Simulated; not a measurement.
Two structures of CH6AlNOS, closed shell, reached by relaxing down either side of one saddle point (PBE0-D4/def2-TZVP). Energies are electronic, without zero-point energy. Program: an electronic-structure code. Basis: def2-TZVPP and def2-QZVPP. Cores are frozen in the correlated methods. Extrapolation: Hartree–Fock as exp(−7.88 √X), correlation as X^−2.97. First:

```json
{"atom": "Al1", "x (Å)": "-0.0552", "y (Å)": "-0.4759", "z (Å)": "1.0898"}
{"atom": "N2", "x (Å)": "-0.3219", "y (Å)": "-0.4788", "z (Å)": "-0.6494"}
{"atom": "C3", "x (Å)": "-0.0090", "y (Å)": "0.5171", "z (Å)": "-1.6481"}
{"atom": "S4", "x (Å)": "0.8808", "y (Å)": "1.1943", "z (Å)": "2.1460"}
{"atom": "H5", "x (Å)": "1.0412", "y (Å)": "1.9211", "z (Å)": "1.0271"}
{"atom": "O6", "x (Å)": "-0.5578", "y (Å)": "-1.8438", "z (Å)": "1.9493"}
{"atom": "H7", "x (Å)": "-0.7630", "y (Å)": "-1.2934", "z (Å)": "-1.0503"}
{"atom": "H8", "x (Å)": "0.4675", "y (Å)": "1.3841", "z (Å)": "-1.1836"}
{"atom": "H9", "x (Å)": "-0.9026", "y (Å)": "0.8861", "z (Å)": "-2.1655"}
{"atom": "H10", "x (Å)": "0.6871", "y (Å)": "0.1429", "z (Å)": "-2.4083"}
{"atom": "H11", "x (Å)": "-0.4672", "y (Å)": "-1.9535", "z (Å)": "2.8930"}
```

Second:

Al1  (0.254, -0.236, 1.412)
N2  (-0.601, 0.167, -0.355)
C3  (0.368, 0.574, -1.394)
S4  (1.596, 1.140, 2.063)
H5  (-1.259, 0.927, -0.201)
O6  (-0.597, -1.700, 1.629)
H7  (-1.147, -0.638, -0.650)
H8  (0.990, 1.369, -0.981)
H9  (-0.137, 0.909, -2.301)
H10  (1.011, -0.273, -1.631)
H11  (-0.476, -2.239, 2.410)
(Å)

Which bonds change from the first to the second?

CH₆AlNOS ([CH3][NH][Al]([OH])[SH]) → AlHSO ([OH][Al][S]) + CH₅N ([CH3][NH2]) (still joined by a long Al–N bond); bonds formed: N2–H5; bonds broken: S4–H5; bonds weakened to dative contacts: Al1–N2.

Give the saddle point's structure and its height above each. (Judge from chemistry; the value comes from the calculation.)

By the calculation: 1.329 eV above the first and 0.938 eV above the second (CCSD(T) at an estimated basis limit (MP2 extrapolated from triple and quadruple zeta, plus CCSD(T) − MP2 in triple zeta)).
```xyz
11
angstrom
Al -0.0269 -0.3452 1.3174
N -0.5801 0.3375 -0.3374
C 0.2525 0.2876 -1.5343
S 0.2139 1.5787 2.1233
H -0.3040 1.3858 0.5712
O 0.1196 -2.0047 1.5796
H -1.5646 0.3014 -0.5737
H 1.2866 0.5148 -1.2612
H -0.0639 1.0341 -2.2667
H 0.2410 -0.6956 -2.0145
H 0.4259 -2.3945 2.3964
```

T1 diagnostic: at most 0.014.

Labels in which every atom is bracketed show which atoms are joined, not bond orders.

For scale, one of the runs: CCSD(T)/def2-TZVPP, 261 basis functions, launched by `dft run in.yaml --threads 8 --pin off --events-out ev --progress --plain --max-ram 19148MiB`. Time: 89 s of wall clock on 8 CPU threads of an Arm Neoverse V1; the host was shared. Peak host memory: 6 GiB.
